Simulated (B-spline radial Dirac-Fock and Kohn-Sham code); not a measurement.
Level of theory: multi-electron Dirac-Fock with separately optimised hole states, Breit and Lamb-shift corrections added in first order; a radial finite-basis atomic code. Free atoms and ions in their tabulated ground configurations, energies from the vacuum level.

Question: Order these levels by binding energy, lowest first.
A. Cm 5f
B. Ds 7s
C. Fm 7s
D. Am 7s
E. Yb 6s
F. Cr 4s

Answer: D (5.00 eV), E (5.14 eV), C (5.33 eV), F (5.63 eV), A (9.69 eV), B (10.21 eV).

Values without a named source are computed, but for edge energies of neutral atoms, which are taken from tables.
